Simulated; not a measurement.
BFH2 (SMILES BF) at its CCSD(T)/cc-pVTZ minimum, average atomic masses, point group C2v.
(charge 0, multiplicity 1):
```xyz
4

B     -0.72489     0.12649     0.15970
F      0.54646    -0.09536    -0.12039
H     -1.22348     1.12561    -0.26014
H     -1.30220    -0.68488     0.81655
```

Frozen-core correlation.

Codes used: unnamed code (Gaussian orbitals). Each number belongs to the level named beside it.

Harmonic frequencies (cm⁻¹): 1040 1101 1196 1379 2598 2697.

Work out the rotational constants, the zero-point energy, and the ideal-gas entropy and heat capacity at 298.15 K and 1 bar (rigid rotor, harmonic oscillator).


Principal moments 2.239, 15.719, 17.959 u Å² give 16.8576/I = 7.528, 1.072, 0.9387 cm⁻¹. Zero point: Σω/2 = 5006 cm⁻¹ = 14.31 kcal/mol. Translation R(1.5 ln M + 2.5 ln T − 1.1517) with M = 31.824 u: 152.01 J/(mol K). Rotation with σ = 2: q = 960.4, S = R(ln q + 3/2) = 69.57. Vibration, summed over R(u/(eᵘ − 1) − ln(1 − e⁻ᵘ)) with u = 1.43878ω/T: 0.85, of which the lowest mode gives 0.33. S° = 222.4 J/(mol K); C_p = 4R + 3.92 = 37.18 J/(mol K).

The program is an electronic-structure code.
